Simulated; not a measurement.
Series: Si29H36 with surface Si-H replaced by Si-NH2. All species are isolated molecules in the gas phase. Each species was relaxed from one start; no search for lower structures was made at this level. All members: neutral, multiplicity 1. Level: PBE-D3(BJ)/def2-SVP.  The removal energy is E(N − 1 electrons) − E(N electrons) at the parent's geometry; ε(HOMO) is measured against the vacuum level.

| species | −ε(HOMO) (eV) | vertical ionisation energy (Delta-SCF) (eV) |
|---|---|---|
| Si29H24(NH2)12 nanodot, groups spread as far apart as possible | 4.87 | 6.12 |
| Si29H27(NH2)9 nanodot, groups spread as far apart as possible | 4.95 | withheld |
| Si29H30(NH2)6 nanodot, groups spread as far apart as possible | 5.11 | 6.55 |
| Si29H32(NH2)4 nanodot, groups spread as far apart as possible | 5.44 | 6.77 |
| Si29H34(NH2)2 nanodot, groups spread as far apart as possible | 5.52 | 7.00 |
| Si29H35(NH2)1 nanodot, groups spread as far apart as possible | 5.64 | 7.27 |
| Si29H36 nanodot | 6.21 | 7.55 |

Q: Fit vertical ionisation energy (Delta-SCF) = a + b·x to the 6 complete rows by least squares, with x = −ε(HOMO) in eV. Give a, b and the rms residual, and predict the withheld value.

A: Means of the 6 rows: x̄ = 5.465, ȳ = 6.8767 eV. Σ(x − x̄)² = 1.0693 and Σ(x − x̄)(y − ȳ) = 1.1461, so b = 1.072 and a = ȳ − b·x̄ = 1.018 eV. The rms residual is 0.119 eV. At x = 4.95 the line gives 6.32 eV. The run for Si29H27(NH2)9 nanodot, groups spread as far apart as possible gave 6.38 eV, so the line is off by 0.06 eV, within twice the rms residual.

Codes: unnamed code.
